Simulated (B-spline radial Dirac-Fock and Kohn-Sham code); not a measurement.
**Subshell cross sections of W²⁺, photon energy 501 eV**

System: tungsten as W²⁺ in the configuration 1s2 2s2 2p6 3s2 3p6 3d10 4s2 4p6 4d10 4f14 5s2 5p6 5d4.

The run's input, task.json:

```json
{"items": [{
  "Z": 74,
  "q": 2,
  "cfg": [[1, 0, 2], [2, 0, 2], [2, 1, 6], [3, 0, 2], [3, 1, 6], [3, 2, 10], [4, 0, 2], [4, 1, 6], [4, 2, 10], [4, 3, 14], [5, 0, 2], [5, 1, 6], [5, 2, 4]],
  "A": 184,
  "rrms": 5.3658,
  "do": ["binding", "quiet", "photo"],
  "hv": [25.8, 27.7, 35.0, 40.4, 47.3, 48.1, 57.2, 110.0, 143.0, 148.0, 316.0, 397.0, 501.0, 521.0, 838.0, 896.0, 909.0, 1240.0, 2170.0, 2860.0, 28800.0, 65400.0, 89900.0, 126000.0]
}]}
```

Run with: `python xray_run.py task.json out`

These are calculated numbers from an atomic code on a B-spline grid; the model is the independent-particle Dirac-Slater model, thresholds from Dirac-Fock. The asymmetry parameter β is from the dipole term alone. Kinetic energies are from the vacuum level. Open shells are spread statistically over j, without multiplet splitting.

The last column is dσ/dΩ = σ/(4π) · [1 − (β/2) P₂(cos θ)] at θ = 0° from the beam of unpolarised light.

| subshell | electrons | binding (eV) | kinetic (eV) | σ (kb) | β | dσ/dΩ (kb/sr) |
| --- | --- | --- | --- | --- | --- | --- |
| 4p3/2 | 4 | 455.4 | 45.58 | 238 | -0.43 | 23.0 |
| 4d3/2 | 4 | 285.3 | 215.7 | 238 | -0.28 | 21.5 |
| 4d5/2 | 6 | 272.8 | 228.2 | 394 | 0.02 | 31.0 |
| 4f5/2 | 6 | 58.29 | 442.7 | 1040 | 0.72 | 53.4 |
| 4f7/2 | 8 | 56.15 | 444.8 | ? | ? | ? |
| 5s | 2 | 106.8 | 394.2 | 25.7 | 1.85 | 0.157 |
| 5p1/2 | 2 | 73.76 | 427.2 | 17.5 | 1.01 | 0.691 |
| 5p3/2 | 4 | 63.92 | 437.1 | 51.2 | 1.04 | 1.95 |
| 5d3/2 | 1.6 | 24.40 | 476.6 | 10.9 | 0.56 | 0.624 |
| 5d5/2 | 2.4 | 23.67 | 477.3 | 16.4 | 0.78 | 0.800 |

Problem. What are σ and β for 4f7/2?

Solution. σ = 1360 kb, the largest of all subshells and 40 % of the total, and β = 0.73, which gives dσ/dΩ = 68.4 kb/sr.

Run: 2.9 s of CPU time on 1 thread of Intel(R) Xeon(R) 6975P-C (shared host), peak memory 0.45 GiB.
